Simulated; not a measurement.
Reactions of CH$_{7}$InO$_{3}$Si, SMILES `C[O][In]([OH])[O][SiH3]`.

Isolated molecules relaxed with PBE0-D4/def2-TZVP; ΔE leaves out vibrations. CCSD(T)/CBS is the MP2 limit (def2-TZVPP, def2-QZVPP) plus CCSD(T) − MP2 in def2-TZVPP, frozen cores. This one scheme is used for every species. Functionals use def2-TZVPP. Elements past krypton have def2 core potentials. For Ga, Ge, In outer-core shells are correlated without core-valence functions, which leaves a few kJ/mol of doubt a bond. Scalar relativity is left out up to krypton. One conformer a species, not always the lowest.

```tsv
reaction	B2PLYP (eV)	r2SCAN-D4 (eV)	HF/CBS(def2) (eV)
`C[O][In]([OH])[O][SiH3]` + `[NH2][GaH][SiH3]` → `[SiH3][NH][GaH][SiH3]` + `C[O][In]([OH])[OH]`	0.49	0.49	0.62
`C[O][In]([OH])[O][SiH3]` + `NCCO` → `OCCN[SiH3]` + `C[O][In]([OH])[OH]`	0.58	0.56	0.74
`C[O][In]([OH])[O][SiH3]` + `COB(N)O` → `COB(N)O[SiH3]` + `C[O][In]([OH])[OH]`	0.11	0.13	0.15
`C[O][In]([OH])[O][SiH3]` + `N=CO` → `N=C(O)[SiH3]` + `C[O][In]([OH])[OH]`	1.19	1.15	1.45
`C[O][In]([OH])[O][SiH3]` + `[SiH3]C1=CN1` → `[SiH3]C1=CN1[SiH3]` + `C[O][In]([OH])[OH]`	0.77	0.76	0.99
`C[O][In]([OH])[O][SiH3]` + `NB(O)O` → `NB(O)O[SiH3]` + `C[O][In]([OH])[OH]`	0.09	0.11	0.14
`C[O][In]([OH])[O][SiH3]` + `[SH][GeH]` → `C[S][GeH]` + `[OH][In]([OH])[O][SiH3]`	-0.63	-0.65	-0.47
`C[O][In]([OH])[O][SiH3]` + `OC1NCS1` → `CN1CSC1O` + `[OH][In]([OH])[O][SiH3]`	-0.71	-0.71	-0.62
```

Give the CCSD(T)/CBS values in the same order. (An estimate is asked.)

The program gave: 0.50, 0.60, 0.14, 1.19, 0.80, 0.13, -0.68, -0.74 eV.

Largest T1 diagnostic: 0.017, for `C[O][In]([OH])[OH]`.

Wall times of runs on species here (4 to 14 atoms): PBE0-D4/def2-TZVPP single point (19 runs), 0.85 to 12 s each on 2 to 4 threads, plus one NVIDIA H100 GPU for 2 of the runs; PBE0-D4/def2-TZVP vibrational analysis (13 runs), 21 s to 4.9 min each on 2 to 4 threads. They ran on various AMD EPYC, Arm Neoverse and Intel Xeon processors (where recorded). Some hosts and some GPUs were shared, and the program was a development build.
